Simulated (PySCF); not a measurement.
CH9N3Sn, SMILES [CH3][Sn]([NH2])([NH2])[NH2].

Geometry: B3LYP-D3(BJ)/def2-SVP. The def2 effective core potentials stand for the cores of Sn; spin–orbit coupling is left out. Other conformers were not sampled.

Two levels are set side by side: TDA-PBE/def2-SVPD (PySCF) and TDA-M06-2X/def2-SVPD (PySCF). Vertical, same geometry. The lowest singlet is HOMO→LUMO 94 % with PBE and HOMO→LUMO 88 % with the other functional; states are paired by order. Differences are taken from unrounded values.

| quantity | TDA-M06-2X |
|---|---|
| lowest singlet excitation (eV) | 5.74 |
| lowest triplet excitation (TDA) (eV) | 5.18 |
| first bright state (f over 0.05) (eV) | 5.74 |
| its oscillator strength | 0.12 |

What does TDA-PBE give, and how far is it from TDA-M06-2X? (An estimate is asked for; the answer gives what the named calculation found.)


```tsv
quantity	TDA-PBE	TDA-PBE minus TDA-M06-2X
lowest singlet excitation (eV)	4.47	-1.27
lowest triplet excitation (TDA) (eV)	4.06	-1.12
first bright state (f over 0.05) (eV)	4.47	-1.27
its oscillator strength	0.06	-0.06
```

A lower first singlet is the usual sign of a functional without exact exchange. Differences between two approximate levels are no errors against the true value.

Rough cost on one machine, each run with all the roots and properties that it gave: TDA-M06-2X against TDA-PBE about 8 times.
